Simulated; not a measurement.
Start from `C[S][Al]([F])[SiH3]` and change one atom or group to get `C[S][Al]([OH])[SiH3]`.

PBE0-D4/def2-TZVP geometries, multiplicity 1. Each molecule was computed in one conformer, which needn't be the lowest.

| property | `C[S][Al]([F])[SiH3]` |
| --- | --- |
| HOMO energy (PBE/def2-TZVPP) / eV | -6.22 |
| size of the dipole moment (B3LYP/def2-TZVPP) / D | 2.67 |
| LUMO energy (B3LYP/def2-TZVPP) / eV | -1.58 |
| HOMO energy (ωB97M-V/def2-TZVPP) / eV | -9.55 |
| HOMO energy (B3LYP/def2-TZVPP) / eV | -7.14 |
| HOMO–LUMO gap (ωB97M-V/def2-TZVPP) / eV | 9.81 |

Problem. What does the change do to each property? (An estimate is asked.)

Solution. The calculation gave: 
```
                                        property  `C[S][Al]([OH])[SiH3]`  shift
               HOMO energy (PBE/def2-TZVPP) / eV                   -5.96   0.26
size of the dipole moment (B3LYP/def2-TZVPP) / D                    0.97  -1.70
             LUMO energy (B3LYP/def2-TZVPP) / eV                   -1.20   0.38
           HOMO energy (ωB97M-V/def2-TZVPP) / eV                   -9.33   0.22
             HOMO energy (B3LYP/def2-TZVPP) / eV                   -6.90   0.24
         HOMO–LUMO gap (ωB97M-V/def2-TZVPP) / eV                    9.96   0.15
```

With PBE0 the HOMO rises by 0.23 eV and the LUMO rises by 0.37 eV, so the gap widens by about 0.14 eV. PBE moves the HOMO by 0.26 eV and ωB97M-V by 0.22 eV. Dipoles are sizes alone; their direction can turn.

B3LYP here is the variant with VWN-RPA as its local correlation; programs differ in this.

Positive LUMOs are unbound, so they and the gaps depend on the basis.

Wall-clock times of runs on species here (11 to 12 atoms): PBE0-D4/def2-TZVPP single point (2 runs), 3.9 to 4 s each; wB97M-V/def2-TZVPP single point (2 runs), 13 to 15 s each; PBE0-D4/def2-TZVP relaxation (2 runs), 25 to 48 s each. They ran on 4 threads of Arm Neoverse V1 or Arm Neoverse V2. The hosts were shared, and the program was a development build.
